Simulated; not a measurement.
Computed with an electronic-structure code on PBE0-D4/def2-TZVP structures; ΔE is electronic, products minus reactants. CCSD(T)/CBS adds triple-zeta CCSD(T) − MP2 to the extrapolated MP2 energy (def2 sets, frozen cores). This one scheme is used for every species. Each species was taken in one conformer, which may not be the lowest.

`CO[Si](N)(O)[SiH3]` + NH₃ → `N[Si](N)(O)[SiH3]` + CH₃OH  (ligand exchange at the Si–O bond)

| species | MP2/def2-TZVPP energy (Eh) |
| --- | --- |
| `CO[Si](N)(O)[SiH3]` | -826.52007 |
| NH₃ | -56.45581 |
| `N[Si](N)(O)[SiH3]` | -767.43534 |
| CH₃OH | -115.52185 |

Question: Work out ΔE.

Answer: ΔE = (-767.43534) + (-115.52185) − (-826.52007) − (-56.45581) = 0.01869 Eh = +11.7 kcal/mol. CCSD(T)/CBS gives +11.6 kcal/mol.

Largest T1 diagnostic among the species: 0.012.

The D4 term adds +1.0 kcal/mol with B3LYP and +0.6 kcal/mol with PBE0; it sums over pairs of atoms, weighted by their polarisabilities, and B3LYP, whose exchange is more repulsive, gets the larger term.

B3LYP here is the variant with VWN-RPA as its local correlation; programs differ in this.

Wall times of runs on species here: PBE0-D4/def2-TZVP vibrational analysis (2 runs), 7.5 to 29 s each. They ran on 2 threads of AMD EPYC 7R13 (where recorded). Some shared hosts; development build.
